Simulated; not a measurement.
Reaction (formal exchange of groups at a C–C bond): `COC(=O)C(=O)OC` + `C=CC` → `C=C(C)C(=O)OC` + `COC=O`

Program: an electronic-structure code. Geometries: PBE0-D4/def2-TZVP. ΔE: electronic, gas phase. CCSD(T)/CBS adds triple-zeta CCSD(T) − MP2 to the extrapolated MP2 energy (def2 sets, frozen cores). DFT in def2-TZVPP. Each species was taken in one conformer, which may not be the lowest.

`COC(=O)C(=O)OC`:

```xyz
14

C     0.146    2.433   -1.701
O    -0.226    1.623   -0.589
C     0.235    0.384   -0.623
O     0.916   -0.087   -1.486
C    -0.232   -0.383    0.624
O    -0.909    0.090    1.490
O     0.224   -1.624    0.587
C    -0.148   -2.434    1.700
H    -0.306    3.406   -1.522
H    -0.228    1.999   -2.629
H     1.232    2.518   -1.763
H    -1.234   -2.517    1.763
H     0.228   -2.001    2.628
H     0.301   -3.407    1.520
```

`C=CC`:

Z-matrix (Å, degrees):
```
C
C 1 1.490
H 1 1.095 2 111.0
H 1 1.095 2 111.0 3 118.3
H 1 1.092 2 111.5 3 -120.8
C 2 1.325 1 125.1 3 120.8
H 2 1.088 1 116.2 3 -59.2
H 6 1.084 2 121.6 1 -180.0
H 6 1.086 2 121.4 1 0.0
```

`C=C(C)C(=O)OC`:

Cartesian coordinates in Å:
```
C 2.220 0.613 -0.044
C 1.066 -0.022 -0.231
C 0.921 -1.276 -1.030
C -0.143 0.575 0.406
O -0.163 1.580 1.067
O -1.240 -0.154 0.152
C -2.442 0.346 0.725
H 3.142 0.240 -0.474
H 2.254 1.519 0.547
H 0.514 -2.086 -0.420
H 0.229 -1.134 -1.863
H 1.887 -1.589 -1.427
H -2.360 0.390 1.812
H -3.225 -0.350 0.430
H -2.659 1.347 0.350
```

`COC=O`:

Z-matrix (Å, degrees):
```
C
O 1 1.427
H 1 1.091 2 110.5
H 1 1.087 2 105.9 3 119.7
H 1 1.091 2 110.5 3 -120.5
C 2 1.330 1 115.2 3 60.3
O 6 1.196 2 125.8 1 0.0
H 6 1.100 2 109.2 1 180.0
```

| level | ΔE (kcal/mol) |
| --- | --- |
| PBE0-D4 | -8.1 |
| MP2/CBS(def2) | -9.1 |

Q: What does CCSD(T)/CBS give? (Estimate.)

A: Computed: -8.5 kcal/mol. The listed levels differ from it by 0.4, -0.6 kcal/mol.

Largest T1 diagnostic among the species: 0.016.

The D4 term adds −0.8 kcal/mol with B3LYP and −0.4 kcal/mol with PBE0; it sums over pairs of atoms, weighted by their polarisabilities, and B3LYP, whose exchange is more repulsive, gets the larger term.

B3LYP here is the variant with VWN-RPA as its local correlation; programs differ in this.

CCSD(T)/CBS has its own doubt, a few kJ/mol and more with outer-core shells, so smaller differences from it don't rank the levels.

Wall-clock times of runs on species here (8 to 15 atoms): PBE0-D4/def2-TZVPP single point (4 runs), 1.2 to 4.8 s each on 2 threads, plus one NVIDIA H100 GPU for 2 of the runs; CCSD(T)/def2-TZVPP single point (4 runs), 11 to 41 s each on 2 threads, plus one NVIDIA H100 GPU for 2 of the runs; PBE0-D4/def2-TZVP relaxation (4 runs), 13 to 26 s each on 2 threads, plus one NVIDIA H100 GPU for 2 of the runs; PBE0-D4/def2-TZVP vibrational analysis (3 runs), 38 s to 2 min each on 2 threads, plus one NVIDIA H100 GPU for one of the runs. The processor was AMD EPYC 7R13 (where recorded). Some hosts and some GPUs were shared, so the times are rough. The program was a development build.
